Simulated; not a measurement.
**Molecular dynamics, step by step**

CH$_{10}$AlClO$_{3}$Si$_{2}$, closed shell, PBE0-D4/def2-SVP. Settings (timestep in fs, temperature in K, friction in 1/fs; T counts 54 degrees of freedom, while the starting velocities carry no drift of the centre of mass, so T starts below the set value):

```yaml
hamiltonian: {xc: pbe0, dispersion: d4}
md: {n_steps: 60, timestep: 0.25, temperature: 500, ensemble: nvt_langevin, seed: 303, friction: 0.01, initial_velocities: maxwell_boltzmann}
```

Start:

| atom | x (Å) | y (Å) | z (Å) |
| --- | --- | --- | --- |
| C1 | -0.5894 | 0.2914 | -2.2237 |
| Cl2 | -1.9614 | 0.0216 | -1.1069 |
| H3 | -1.0147 | 0.4697 | -3.2071 |
| H4 | 0.0263 | -0.6038 | -2.2119 |
| H5 | -0.0415 | 1.1563 | -1.8606 |
| Si6 | 0.4778 | 2.7546 | 1.0077 |
| O7 | 0.1483 | 1.1760 | 0.9201 |
| Al8 | -0.7244 | -0.2711 | 1.0107 |
| O9 | -2.0494 | -0.3479 | 2.0652 |
| O10 | 0.1221 | -1.6801 | 0.5975 |
| Si11 | 1.2791 | -2.6577 | 0.0427 |
| H12 | 1.8395 | 2.9731 | 1.5649 |
| H13 | -0.5069 | 3.4858 | 1.8499 |
| H14 | 0.4405 | 3.3469 | -0.3636 |
| H15 | -2.4050 | -1.1786 | 2.3737 |
| H16 | 1.4201 | -2.5032 | -1.4376 |
| H17 | 2.5995 | -2.3541 | 0.6586 |
| H18 | 0.9394 | -4.0788 | 0.3201 |

| step | time (fs) | potential energy less the start (meV) | kinetic energy (meV) | T (K) |
| --- | --- | --- | --- | --- |
| 0 | 0.00 | 0.0 | 1098.7 | 472 |
| 4 | 1.00 | 90.8 | 957.1 | 411 |
| 8 | 2.00 | 242.4 | 897.3 | 386 |
| 12 | 3.00 | 291.5 | 891.2 | 383 |
| 16 | 4.00 | 253.9 | 853.7 | 367 |
| 20 | 5.00 | 272.5 | 816.3 | 351 |
| 24 | 6.00 | 370.7 | 700.0 | 301 |
| 28 | 7.00 | 445.8 | 624.9 | 269 |
| 32 | 8.00 | 441.9 | 626.8 | 269 |
| 36 | 9.00 | 409.2 | 640.9 | 275 |
| 40 | 10.00 | 383.7 | 657.6 | 283 |
| 44 | 11.00 | 398.9 | 682.5 | 293 |
| 48 | 12.00 | 431.7 | 610.2 | 262 |
| 52 | 13.00 | 410.4 | 638.5 | 274 |
| 56 | 14.00 | 334.3 | 681.7 | 293 |
| 60 | 15.00 | 259.1 | 781.0 | 336 |

Step 32, positions (Å) and forces (eV/Å):

```csv
atom,x,y,z,Fx,Fy,Fz
C1,-0.523,0.275,-2.270,-2.256,-1.872,-2.152
Cl2,-1.951,0.021,-1.095,0.885,0.028,-0.711
H3,-1.027,0.464,-3.308,0.899,-0.086,1.913
H4,0.060,-0.684,-2.361,-0.449,0.865,0.485
H5,0.007,1.107,-1.892,0.866,1.087,0.484
Si6,0.467,2.768,1.052,0.742,1.606,-0.054
O7,0.150,1.204,0.847,-0.443,-1.496,0.049
Al8,-0.708,-0.285,1.038,-0.296,0.338,-0.156
O9,-2.069,-0.372,2.077,0.622,0.960,-0.483
O10,0.056,-1.751,0.603,-0.018,0.518,0.077
Si11,1.305,-2.618,0.012,-0.244,-0.897,0.596
H12,1.924,3.011,1.381,-0.298,-0.206,0.432
H13,-0.461,3.428,2.082,0.419,-0.247,-0.522
H14,0.484,3.503,-0.281,-0.570,-0.163,0.233
H15,-2.300,-1.215,2.426,-0.342,-0.903,0.426
H16,1.374,-2.439,-1.478,0.398,0.155,0.128
H17,2.530,-2.422,0.859,0.173,0.378,-0.510
H18,1.036,-4.070,0.263,-0.087,-0.065,-0.233
```

Last step (60):

C1  (-0.514, 0.251, -2.310)
Cl2  (-1.931, 0.012, -1.089)
H3  (-0.929, 0.564, -3.254)
H4  (0.054, -0.670, -2.296)
H5  (0.135, 1.046, -1.880)
Si6  (0.487, 2.798, 1.088)
O7  (0.137, 1.190, 0.797)
Al8  (-0.693, -0.289, 1.053)
O9  (-2.058, -0.405, 2.082)
O10  (0.004, -1.790, 0.599)
Si11  (1.313, -2.608, -0.009)
H12  (1.927, 2.971, 1.396)
H13  (-0.324, 3.353, 2.183)
H14  (0.304, 3.592, -0.150)
H15  (-2.235, -1.247, 2.442)
H16  (1.419, -2.323, -1.482)
H17  (2.533, -2.300, 0.802)
H18  (1.099, -4.100, 0.159)
(Å)

Hardware: 4 CPU threads, shared host. Wall time 8.6 min; peak host memory 1.2 GiB.
